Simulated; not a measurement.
All-electron atom: Ds in [Rn] 5f14 6d9 7s1 (a chosen configuration; the ground configuration is not known). Method: scalar-relativistic Kohn-Sham, SCAN, spin-polarised, spherical densities, finite nucleus; open shells are filled with parallel spins first (spin-orbit coupling, left out, can overturn this in heavy ions); meta-GGA in the generalised Kohn-Sham scheme; Fermi nuclear charge, rms radius 6.05 fm (estimated from 0.836 A^(1/3) + 0.57 fm); computed with a radial shooting solver on a logarithmic mesh with Libxc functionals.

Radial electron density D(r) = 4 pi r^2 rho(r):

```
   r/bohr * D(r) (the largest magnitude, 228, reaches the edge; | marks zero)
0.0008552 |            *
 0.001168 |                *
 0.001596 |                      *
  0.00218 |                            *
 0.002979 |                                  *
 0.004102 |                                       *
 0.005604 |                                         *
 0.007656 |                                       *
  0.01046 |                                   *
  0.01429 |                                  *
  0.01952 |                                         *
  0.02667 |                                                    *
  0.03644 |                                                     *
  0.04978 |                                            *
    0.068 |                                              *
   0.0929 |                                                      *
   0.1269 |                                           *
   0.1748 |                                     *
   0.2388 |                                        *
   0.3262 |                      *
   0.4457 |                *
   0.6088 |               *
   0.8318 |        *
    1.136 |    *
    1.552 |  *
    2.121 |*
    2.897 *
    3.958 *
    5.407 *
    7.387 *
```

D(r) has 5 maxima, at r = 0.00556, 0.0321, 0.0929, 0.219, 0.507 bohr, and minima at 0.0127, 0.0570, 0.159, 0.421 bohr, inside which lie 1.78, 10.56, 30.27, 62.91 electrons.

Time and hardware: the run behind this needed 0.26 s of wall time on one thread (processor not recorded).
